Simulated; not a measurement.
Relaxation of CH6Al2O (10 atoms, charge 0, multiplicity 1), to a largest force component of 0.015 eV/Å in at most 40 steps.

All numbers below come from RKS B3LYP/6-31G*.

```xyz
10
Properties=species:S:1:pos:R:3
C -1.130 -0.173 -1.687
Al 0.000 -0.228 -0.026
O 0.657 -1.629 0.568
Al 0.929 1.374 1.692
H -1.978 -0.865 -1.616
H -1.545 0.813 -1.916
H -0.560 -0.487 -2.571
H 0.986 -2.472 0.854
H 1.700 0.718 2.911
H 0.942 2.949 1.792
```

**Question.** Where does it end, and by what steps?

**Answer.** The forces met the threshold. The force dipped under the threshold on the way, but the program's further checks kept it going. After 23 steps the energy has fallen by 0.407 eV; H9 moved furthest, 1.75 Å.

```tsv
step	energy less start (eV)	largest force component (eV/Å)	accepted
0	0.0000	0.861	yes
1	-0.1054	0.435	yes
2	-0.1356	0.204	yes
3	-0.1621	0.268	yes
4	-0.1819	0.400	yes
5	-0.1911	0.700	yes
6	-0.2058	0.664	yes
7	-0.2303	1.965	yes
8	-0.3510	0.146	yes
9	-0.3659	0.588	yes
10	-0.3706	0.152	yes
11	-0.3876	0.078	yes
12	-0.3861	0.250	no
13	-0.3931	0.029	yes
14	-0.3967	0.069	yes
15	-0.3981	0.200	yes
16	-0.4011	0.111	yes
17	-0.4042	0.011	yes
18	-0.4054	0.091	yes
19	-0.4064	0.035	yes
20	-0.4066	0.044	yes
21	-0.4070	0.003	yes
22	-0.4071	0.011	yes
23	-0.4071	0.007	yes
```

```xyz
10
Properties=species:S:1:pos:R:3
C -1.170 -0.254 -1.364
Al 0.220 -0.332 0.037
O 1.135 -1.786 0.231
Al 0.916 1.484 1.748
H -2.055 -0.836 -1.066
H -1.511 0.770 -1.560
H -0.820 -0.673 -2.317
H 0.993 -2.552 -0.340
H 0.225 1.625 3.185
H 2.067 2.555 1.446
```

Whether the end is a true minimum wasn't checked by a vibrational analysis.

The run took 3 min on 1 thread of Intel(R) Xeon(R) Processor @ 2.50GHz (Skylake/Cascade Lake) (shared host), peak memory 0.17 GiB.
